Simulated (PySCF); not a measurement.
PySCF input for Al(H)2(OH) (AlH₃O), SMILES [OH][AlH2], M06-2X/def2-TZVPD. Coordinates come from a PBE0-D3(BJ)/def2-TZVP optimisation. The geometry has at least one imaginary mode, so it is a saddle point at that level.

```python
import numpy as np
from pyscf import gto, scf, dft, lo
from pyscf.data import radii
from pyscf.prop.polarizability import rks as pol

mol = gto.M(
    atom='''
    Al    0.00000000   -0.00000000    0.59700009
    H     0.00000000    1.38697523    1.35641550
    H     0.00000000   -1.38697522    1.35641550
    O     0.00000000    0.00000000   -1.05884740
    H     0.00000000    0.00000000   -2.00305293
    ''',
    basis='def2-TZVPD',
    charge=0,
    spin=0,
    symmetry=True,
    max_memory=1600,
    verbose=4,
)
mf = dft.RKS(mol, xc='m06-2x').density_fit(auxbasis='def2-universal-jkfit')
mf.grids.level = 4
mf.conv_tol = 1e-10
mf.max_cycle = 100
mf.kernel()
mf.analyze()

# [left out here: the lines that compute and print the populations, bond orders and multipoles]
```

Program output:

```
[...]
cycle= 6 E= -319.477515694173  delta_E= -4.4e-07  |g|= 0.000292  |ddm|= 0.00244
HOMO (B2) = -0.340090257537408  LUMO (B1) = -0.0130801242701861  gap/eV = 8.89840
cycle= 7 E= -319.477515710759  delta_E= -1.66e-08  |g|= 8.41e-05  |ddm|= 0.000512
HOMO (B2) = -0.340094821986271  LUMO (B1) = -0.0130807621436588  gap/eV = 8.89851
cycle= 8 E= -319.477515712092  delta_E= -1.33e-09  |g|= 8.85e-06  |ddm|= 0.000104
HOMO (B2) = -0.340095011391013  LUMO (B1) = -0.01308135258419  gap/eV = 8.89849
cycle= 9 E= -319.477515712154  delta_E= -6.21e-11  |g|= 2.39e-06  |ddm|= 2.12e-05
HOMO (B2) = -0.340095052860536  LUMO (B1) = -0.0130808936876461  gap/eV = 8.89851
Extra cycle  E= -319.477515712158  delta_E= -4.15e-12  |g|= 1.21e-06  |ddm|= 4.99e-06
converged SCF energy = -319.477515712158
**** SCF Summaries ****
Total Energy =                        -319.477515712158379
Nuclear Repulsion Energy =              52.588739343657664
One-electron Energy =                 -547.544808933822878
Two-electron Energy =                  175.478553878006835
Two-electron Coulomb Energy =          203.843997587863697
DFT Exchange-Correlation Energy =      -28.365443709856848
HOMO-LUMO gap [eV] =                     8.898508519259224
Wave-function symmetry = A1
occupancy for each irrep:     A1   A2   B1   B2
                               7    0    2    3
**** MO energy ****
MO #1 (A1 #1), energy= -56.8398880099099 occ= 2
MO #2 (A1 #2), energy= -19.6085711852431 occ= 2
MO #3 (A1 #3), energy= -4.37207364660954 occ= 2
MO #4 (B1 #1), energy= -2.87868303463586 occ= 2
MO #5 (A1 #4), energy= -2.87450767709161 occ= 2
MO #6 (B2 #1), energy= -2.87270241529398 occ= 2
MO #7 (A1 #5), energy= -1.09439697032595 occ= 2
MO #8 (A1 #6), energy= -0.619395241698577 occ= 2
MO #9 (A1 #7), energy= -0.429555318510253 occ= 2
MO #10 (B2 #2), energy= -0.418994895790249 occ= 2
MO #11 (B1 #2), energy= -0.412453122846772 occ= 2
MO #12 (B2 #3), energy= -0.340095052860536 occ= 2
MO #13 (B1 #3), energy= -0.0130808936876461 occ= 0
MO #14 (A1 #8), energy= 0.00270264356394966 occ= 0
MO #15 (A1 #9), energy= 0.028952049984483 occ= 0
MO #16 (A1 #10), energy= 0.0477233759361737 occ= 0
MO #17 (A1 #11), energy= 0.0535981844270026 occ= 0
MO #18 (A2 #1), energy= 0.0746119074282869 occ= 0
MO #19 (B2 #4), energy= 0.0784873313435099 occ= 0
MO #20 (B2 #5), energy= 0.0846009972789368 occ= 0
MO #21 (B1 #4), energy= 0.0868213769224662 occ= 0
MO #22 (B1 #5), energy= 0.0988767060737321 occ= 0
MO #23 (A1 #12), energy= 0.124838443243607 occ= 0
MO #24 (A1 #13), energy= 0.146461007808872 occ= 0
MO #25 (B2 #6), energy= 0.154786191659401 occ= 0
MO #26 (A1 #14), energy= 0.166254846285911 occ= 0
MO #27 (A1 #15), energy= 0.201875672757307 occ= 0
MO #28 (A1 #16), energy= 0.211508726001984 occ= 0
MO #29 (B1 #6), energy= 0.2127487682891 occ= 0
MO #30 (A2 #2), energy= 0.228034166255975 occ= 0
MO #31 (B2 #7), energy= 0.230621827264365 occ= 0
MO #32 (A1 #17), energy= 0.285461057498736 occ= 0
MO #33 (B2 #8), energy= 0.285958957984351 occ= 0
MO #34 (B1 #7), energy= 0.286691329099741 occ= 0
MO #35 (B2 #9), energy= 0.304455479813478 occ= 0
MO #36 (A2 #3), energy= 0.323811762015344 occ= 0
MO #37 (B1 #8), energy= 0.328377029616412 occ= 0
MO #38 (B1 #9), energy= 0.33640074834718 occ= 0
MO #39 (A1 #18), energy= 0.336751952963667 occ= 0
MO #40 (B2 #10), energy= 0.389138548802517 occ= 0
MO #41 (A1 #19), energy= 0.405774950625207 occ= 0
MO #42 (A1 #20), energy= 0.406634804171567 occ= 0
MO #43 (A1 #21), energy= 0.448783956035432 occ= 0
MO #44 (A1 #22), energy= 0.488802155113705 occ= 0
MO #45 (B2 #11), energy= 0.503172737575811 occ= 0
MO #46 (A2 #4), energy= 0.505137996943938 occ= 0
MO #47 (A1 #23), energy= 0.528635160881581 occ= 0
MO #48 (B2 #12), energy= 0.555574802479 occ= 0
MO #49 (A1 #24), energy= 0.565884588566249 occ= 0
MO #50 (B1 #10), energy= 0.60234088877461 occ= 0
MO #51 (A1 #25), energy= 0.666259540014735 occ= 0
MO #52 (B2 #13), energy= 0.720768602227524 occ= 0
MO #53 (B1 #11), energy= 0.752541021528689 occ= 0
MO #54 (B1 #12), energy= 0.837005497649903 occ= 0
MO #55 (A1 #26), energy= 0.838308980392171 occ= 0
MO #56 (A2 #5), energy= 0.845564361260178 occ= 0
MO #57 (B2 #14), energy= 0.866087991336593 occ= 0
MO #58 (A1 #27), energy= 0.883737091053161 occ= 0
MO #59 (B2 #15), energy= 0.884951709734285 occ= 0
MO #60 (A1 #28), energy= 0.89709103139615 occ= 0
MO #61 (A2 #6), energy= 0.898062525366666 occ= 0
MO #62 (B1 #13), energy= 0.90186669800718 occ= 0
MO #63 (B2 #16), energy= 0.945884871376423 occ= 0
MO #64 (B1 #14), energy= 1.00750655007014 occ= 0
MO #65 (A1 #29), energy= 1.09905093207769 occ= 0
MO #66 (B2 #17), energy= 1.13753307062732 occ= 0
MO #67 (A1 #30), energy= 1.17883186527453 occ= 0
MO #68 (A1 #31), energy= 1.20933814616153 occ= 0
MO #69 (A1 #32), energy= 1.30259726408893 occ= 0
MO #70 (B2 #18), energy= 1.73205669572824 occ= 0
MO #71 (B1 #15), energy= 1.7334450261388 occ= 0
MO #72 (A1 #33), energy= 1.76781053973707 occ= 0
MO #73 (A2 #7), energy= 1.77456435027445 occ= 0
MO #74 (B1 #16), energy= 1.82937939459984 occ= 0
MO #75 (A1 #34), energy= 1.83470869261554 occ= 0
MO #76 (A2 #8), energy= 1.88630358344931 occ= 0
MO #77 (A1 #35), energy= 2.04761741532727 occ= 0
MO #78 (B2 #19), energy= 2.09278131421045 occ= 0
MO #79 (B1 #17), energy= 2.12749999303762 occ= 0
MO #80 (B2 #20), energy= 2.16231196618939 occ= 0
MO #81 (A1 #36), energy= 2.25599332279134 occ= 0
MO #82 (B2 #21), energy= 2.34877788627451 occ= 0
MO #83 (A1 #37), energy= 2.41803984482333 occ= 0
MO #84 (B1 #18), energy= 2.42597119054808 occ= 0
MO #85 (B2 #22), energy= 2.53811667246656 occ= 0
MO #86 (A1 #38), energy= 2.76622989287749 occ= 0
MO #87 (A1 #39), energy= 2.83172434955414 occ= 0
MO #88 (B1 #19), energy= 2.87477714020676 occ= 0
MO #89 (B2 #23), energy= 2.90338198134666 occ= 0
MO #90 (B2 #24), energy= 3.01131079429327 occ= 0
MO #91 (A1 #40), energy= 3.2721230549035 occ= 0
MO #92 (A1 #41), energy= 3.6586911827009 occ= 0
MO #93 (A1 #42), energy= 4.07504961201312 occ= 0
MO #94 (A2 #9), energy= 5.16498232992987 occ= 0
MO #95 (B1 #20), energy= 5.17609104583577 occ= 0
MO #96 (B2 #25), energy= 5.17951738694773 occ= 0
MO #97 (A1 #43), energy= 5.18436849532147 occ= 0
MO #98 (B1 #21), energy= 5.47950882477227 occ= 0
MO #99 (B2 #26), energy= 5.49779142177433 occ= 0
MO #100 (A2 #10), energy= 6.4004436305566 occ= 0
MO #101 (A1 #44), energy= 6.41125941631348 occ= 0
MO #102 (A1 #45), energy= 6.46799578899098 occ= 0
MO #103 (B1 #22), energy= 6.59129391599246 occ= 0
MO #104 (B2 #27), energy= 6.62919356358706 occ= 0
MO #105 (A1 #46), energy= 7.25749705895397 occ= 0
MO #106 (A1 #47), energy= 8.02742510223483 occ= 0
MO #107 (B1 #23), energy= 9.42373992679065 occ= 0
MO #108 (B2 #28), energy= 9.53716756589409 occ= 0
MO #109 (A1 #48), energy= 9.79077518572905 occ= 0
MO #110 (A1 #49), energy= 44.0831777498775 occ= 0
 ** Mulliken pop on meta-lowdin orthogonal AOs  **
 ** Mulliken pop  **
pop of  0 Al 1s           1.99998
pop of  0 Al 2s           1.99946
pop of  0 Al 3s           0.88606
pop of  0 Al 4s           0.00380
pop of  0 Al 5s           0.00027
pop of  0 Al 6s           0.00014
pop of  0 Al 2px          1.99979
pop of  0 Al 2py          1.99990
pop of  0 Al 2pz          1.99989
pop of  0 Al 3px          0.13186
pop of  0 Al 3py          0.75039
pop of  0 Al 3pz          0.39408
pop of  0 Al 4px          0.00153
pop of  0 Al 4py          0.00918
pop of  0 Al 4pz          0.00601
pop of  0 Al 5px          0.00015
pop of  0 Al 5py          0.00086
pop of  0 Al 5pz          0.00058
pop of  0 Al 6px          0.00010
pop of  0 Al 6py          0.00025
pop of  0 Al 6pz          0.00062
pop of  0 Al 3dxy         0.00000
pop of  0 Al 3dyz         0.01499
pop of  0 Al 3dz^2        0.00606
pop of  0 Al 3dxz         0.00991
pop of  0 Al 3dx2-y2      0.00211
pop of  0 Al 4dxy         0.00000
pop of  0 Al 4dyz         0.00078
pop of  0 Al 4dz^2        0.00034
pop of  0 Al 4dxz         0.00013
pop of  0 Al 4dx2-y2      0.00019
pop of  0 Al 5dxy         0.00000
pop of  0 Al 5dyz         0.00123
pop of  0 Al 5dz^2        0.00054
pop of  0 Al 5dxz         0.00024
pop of  0 Al 5dx2-y2      0.00047
pop of  0 Al 4f-3         0.00041
pop of  0 Al 4f-2         0.00000
pop of  0 Al 4f-1         0.00072
pop of  0 Al 4f+0         0.00045
pop of  0 Al 4f+1         0.00048
pop of  0 Al 4f+2         0.00016
pop of  0 Al 4f+3         0.00000
pop of  1 H 1s            1.15723
pop of  1 H 2s            0.00116
pop of  1 H 3s            0.00121
pop of  1 H 2px           0.00020
pop of  1 H 2py           0.00264
pop of  1 H 2pz           0.00112
pop of  1 H 3px           0.00026
pop of  1 H 3py           0.00063
pop of  1 H 3pz           0.00118
pop of  2 H 1s            1.15723
pop of  2 H 2s            0.00116
pop of  2 H 3s            0.00121
pop of  2 H 2px           0.00020
pop of  2 H 2py           0.00264
pop of  2 H 2pz           0.00112
pop of  2 H 3px           0.00026
pop of  2 H 3py           0.00063
pop of  2 H 3pz           0.00118
pop of  3 O 1s            1.99998
pop of  3 O 2s            1.56186
pop of  3 O 3s            0.00144
pop of  3 O 4s            0.00092
pop of  3 O 5s            0.00066
pop of  3 O 6s            0.00013
pop of  3 O 2px           1.84372
pop of  3 O 2py           1.90509
pop of  3 O 2pz           1.46721
pop of  3 O 3px           0.00462
pop of  3 O 3py           0.00846
pop of  3 O 3pz           0.00242
pop of  3 O 4px           0.00172
pop of  3 O 4py           0.00177
pop of  3 O 4pz           0.00141
pop of  3 O 5px           0.00164
pop of  3 O 5py           0.00136
pop of  3 O 5pz           0.00036
pop of  3 O 3dxy          0.00000
pop of  3 O 3dyz          0.00003
pop of  3 O 3dz^2         0.00313
pop of  3 O 3dxz          0.00004
pop of  3 O 3dx2-y2       0.00001
pop of  3 O 4dxy          0.00000
pop of  3 O 4dyz          0.00010
pop of  3 O 4dz^2         0.00034
pop of  3 O 4dxz          0.00001
pop of  3 O 4dx2-y2       0.00003
pop of  3 O 5dxy          0.00000
pop of  3 O 5dyz          0.00027
pop of  3 O 5dz^2         0.00072
pop of  3 O 5dxz          0.00011
pop of  3 O 5dx2-y2       0.00005
pop of  3 O 4f-3          0.00000
pop of  3 O 4f-2          0.00000
pop of  3 O 4f-1          0.00042
pop of  3 O 4f+0          0.00129
pop of  3 O 4f+1          0.00041
pop of  3 O 4f+2          0.00000
pop of  3 O 4f+3          0.00000
pop of  4 H 1s            0.61244
pop of  4 H 2s            0.00642
pop of  4 H 3s            0.00611
pop of  4 H 2px           0.00252
pop of  4 H 2py           0.00321
pop of  4 H 2pz           0.00078
pop of  4 H 3px           0.00011
pop of  4 H 3py           0.00100
pop of  4 H 3pz           0.00030
 [note: PySCF takes these on meta-Lowdin orbitals]
 ** Mulliken atomic charges  **
charge of    0Al =      0.77589
charge of    1H =     -0.16563
charge of    2H =     -0.16563
charge of    3O =     -0.81173
charge of    4H =      0.36711
Dipole moment(X, Y, Z, Debye):  0.00000,  0.00000, -1.01016
Mulliken charges [ 0.3325 -0.1169 -0.1169 -0.501   0.4023] spin [0. 0. 0. 0. 0.]
lowdin charges [ 0.4793 -0.1227 -0.1227 -0.2571  0.0231] spin [0. 0. 0. 0. 0.]
meta_lowdin charges [ 0.7759 -0.1656 -0.1656 -0.8117  0.3671] spin [0. 0. 0. 0. 0.]
IAO charges [ 0.9397 -0.2347 -0.2347 -0.8606  0.3903] spin [0. 0. 0. 0. 0.]
bond order Al1-H2: Mayer 0.958, Wiberg (Lowdin) 0.884
bond order Al1-H3: Mayer 0.958, Wiberg (Lowdin) 0.884
bond order H2-H3: Mayer 0.015, Wiberg (Lowdin) 0.118
bond order Al1-O4: Mayer 1.176, Wiberg (Lowdin) 1.868
bond order H2-O4: Mayer -0.012, Wiberg (Lowdin) 0.183
bond order H3-O4: Mayer -0.012, Wiberg (Lowdin) 0.183
bond order Al1-H5: Mayer 0.037, Wiberg (Lowdin) 0.153
bond order O4-H5: Mayer 0.764, Wiberg (Lowdin) 1.303
dipole / D [ 0.      0.     -1.0102] traceless quadrupole (Buckingham) / D A [[ 3.2285  0.      0.    ]
 [ 0.     -5.9161  0.    ]
 [ 0.      0.      2.6876]]
ESP charges [ 1.007  -0.2914 -0.2914 -0.8956  0.4715]
Isotropic polarizability 32.7137040856
Polarizability anisotropy 6.64369127783
```

The run converged.

Cost: roughly 30 core-seconds.
